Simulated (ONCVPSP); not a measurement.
## Pseudopotentials across the periodic table

Generated with ld1.x 7.5 (TM, RRKJ, ultrasoft, PAW), atompaw 4.2 or ONCVPSP 4.0.1. The cutoff is in Ry: for ld1.x and atompaw files where the sum of valence levels is converged to 10 mRy in a Bessel basis, for ONCV files where the hardest occupied wave has 1 mHa per electron of residual kinetic energy. The error is the largest all-electron minus pseudo excitation energy over each file’s own test configurations (ionisations up to +4, promotions, holes and added fractions of an electron), all of which were solved. The labels leave out finer settings (local radius, basis sizes, second energies), which also bear on the numbers. Spin-polarised tests are not counted. The rows are a selection from randomly drawn settings: files with unsolved tests, undetermined cutoffs or missed reference levels are left out.

A true bound ghost makes a file unfit for plane-wave use even where its test errors are small: the radial tests pick states by their node count and pass the ghost by.

```tsv
element	potential	cutoff (Ry)	largest error (meV)	bound ghosts
S	ONCV, PBE, non-relativistic, rc 0.65/0.80/0.80 (spd), local smoothed, core correction no, reference 2s2 2p6 3s2 3p3.75, qcut 15.9/19.4/10.1, projectors 2/2/2	279	+22	none
Mn	ONCV, PBE, scalar-relativistic, rc 2.55/1.30/1.25 (spd), local smoothed, core correction no, reference 3p6 3d5 4s2, qcut 2.5/12.9/12.2, projectors 2/3/1	112	+45	none
Ga	ONCV, PBEsol, scalar-relativistic, rc 1.70/1.85/1.65 (spd), local smoothed, core correction yes, reference 4s1, qcut 4.4/5/6.8, projectors 2/2/1	16	-150	none
Sr	ONCV, PBE, scalar-relativistic, rc 2.10/1.90/2.10 (spd), local smoothed, core correction yes, reference 4s2 4p6 5s2, qcut 5.6/8.4/5, projectors 3/2/2	41	-150	none
Pd	ONCV, LDA (Perdew-Wang 92), scalar-relativistic, rc 1.20/1.30/1.65 (spd), local smoothed, core correction yes, reference 4s2 4p6 4d8, qcut 9.4/12.6/11.2, projectors 2/3/2	91	-2.2	none
Os	ONCV, PBEsol, scalar-relativistic, rc 1.85/1.35/2.60 (spd), local smoothed, core correction yes, reference 5s2 5p6 5d6 6s2, qcut 6.6/4.9/6.2, projectors 2/2/2	143	-22	none
Pa	ONCV, PBE, scalar-relativistic, rc 2.70/2.60/1.50/1.25 (spdf), local f, core correction yes, reference 5d10 5f1.5 6s2 6p6 6d1.5 7s2, qcut 5.5/6.7/8.5/8.3, projectors 2/2/2/0	296	-24	s
Am	ONCV, LDA (Perdew-Wang 92), scalar-relativistic, rc 2.40/2.85/2.40 (spd), local d, core correction yes, reference 6s2 6p6 7s2, qcut 4.7/5/4.7, projectors 3/1/0	14	-45	none
Cm	ONCV, PBE, scalar-relativistic, rc 2.15/1.75/3.40/1.45 (spdf), local smoothed, core correction no, reference 5f7 6s2 6p6 6d2 7s1, qcut 5.4/4.4/5.1/13.8, projectors 2/2/2/2	122	+85	s
```

**Question.** Fill in the row for Ga: ONCV, revPBE, scalar-relativistic, rc 1.90/2.50 (sp), local smoothed, core correction yes, reference 4s2 4p1, qcut 3.6/3.2, projectors 2/1.

**Answer.** cutoff 12 Ry, largest error -305 meV, bound ghosts: none.

Time and hardware: 10 timed runs behind this needed 2.3 to 6.2 s of wall time each (median 3.6 s), on one thread (processor not recorded).
